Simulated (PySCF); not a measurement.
Correlation energy of Po²⁺ (polonium, charge +2)

[Xe] 4f14 5d10 6s2 6p2, high-spin 3P determinant. Calculation: PySCF 2.14, in def2-SVP with the def2 core potential (60 electrons) (4s4p2d, 26 functions); scalar relativity through the core potential. Frozen: 5s2 5p6 5d10; 4 electrons correlated.

MP2 pair energies summed by pair of shells (mhartree):

```json
{"pair": "6s-6p", "energy": "-16.46", "share (%)": "60.7"}
{"pair": "6s-6s", "energy": "-7.94", "share (%)": "29.3"}
{"pair": "6p-6p", "energy": "-2.72", "share (%)": "10.0"}
```

Total MP2 correlation energy: -27.13 mhartree.

Same-spin part -4.78 and opposite-spin part -22.35 mhartree; SCS-MP2 scales them by 1/3 and 6/5 to -28.41 mhartree.

```csv
level,correlation energy (mhartree)
CCSD,-36.83
(T),-0.23
CCSD(T),-37.06
```

Diagnostics: T1 = 0.0053, D1 = 0.0116, largest double amplitude 0.073.

Problem. Is a single reference adequate?

Solution. Mostly. T1 lies below 0.03, but a double amplitude of this size points to a near-degeneracy that CCSD handles and MP2 describes poorly.

Spin-orbit coupling is strong in this species, so the high-spin LS determinant is a model state.

Of two timed runs behind this, the shorter needed 0.01 s of wall time and the longer 0.16 s, on one thread of Arm Neoverse N1. The hosts were shared, so the times are rough. Work shared with other runs, such as the integrals, isn't counted.
